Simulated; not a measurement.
Results of a calculation; reference values are marked as such.
Am III, configuration [Rn] 5f7. Level of theory: scalar-relativistic Kohn-Sham, LDA (Slater exchange, Perdew-Wang correlation), spin-polarised, spherical densities, point nucleus; open shells are filled with parallel spins first (spin-orbit coupling, left out, can overturn this in heavy ions) (a radial shooting solver on a logarithmic mesh with Libxc functionals).

Radial electron density D(r) = 4 pi r^2 rho(r):

r (bohr),D(r) (e/bohr),spin D(r)
0.0009547,24.99,-0.0000616
0.001103,29.87,-0.0000732
0.001273,35.55,-0.0000863
0.001482,42.47,-0.000102
0.001712,49.97,-0.000119
0.001993,58.87,-0.000138
0.002302,68.19,-0.000157
0.002658,78.26,-0.000176
0.003095,89.45,-0.000197
0.003574,100.3,-0.000214
0.004161,111.4,-0.000230
0.004805,121.0,-0.000240
0.005549,129.1,-0.000245
0.00646,135.3,-0.000245
0.007461,138.4,-0.000242
0.008686,138.3,-0.000240
0.01003,135.3,-0.000250
0.01158,130.4,-0.000285
0.01349,124.8,-0.000372
0.01558,121.5,-0.000526
0.01813,122.5,-0.000794
0.02094,129.5,-0.00117
0.02418,142.5,-0.00169
0.02815,160.5,-0.00238
0.03251,176.9,-0.00313
0.03785,187.4,-0.00383
0.04371,186.9,-0.00393
0.05048,176.2,-0.00223
0.05877,160.1,0.00469
0.06788,150.1,0.0223
0.07839,152.2,0.0616
0.09126,166.5,0.145
0.1054,180.2,0.283
0.1227,179.5,0.511
0.1417,159.8,0.801
0.1636,132.2,1.13
0.1905,114.6,1.42
0.22,117.9,1.53
0.2561,130.6,1.35
0.2958,131.2,0.913
0.3416,111.9,0.362
0.3977,80.38,-0.00865
0.4593,56.74,0.187
0.5347,46.03,1.17
0.6175,43.64,2.71
0.7131,40.37,4.39
0.8302,33.09,5.73
0.9588,25.19,6.22
1.116,18.76,5.86
1.289,14.72,4.91
1.489,11.55,3.70
1.733,8.333,2.45
2.002,5.448,1.50
2.33,2.995,0.801
2.691,1.452,0.403
3.108,0.5974,0.185
3.618,0.1939,0.0731
4.178,0.05578,0.0266
4.864,0.01242,0.00768
5.618,0.002512,0.00191

D(r) has 4 maxima, at r = 0.00802, 0.0404, 0.113, 0.277 bohr, and minima at 0.0163, 0.0712, 0.198 bohr, inside which lie 1.82, 10.78, 30.10 electrons.

Time and hardware: the calculation behind this needed 0.6 s (wall time) on one thread (processor not recorded).
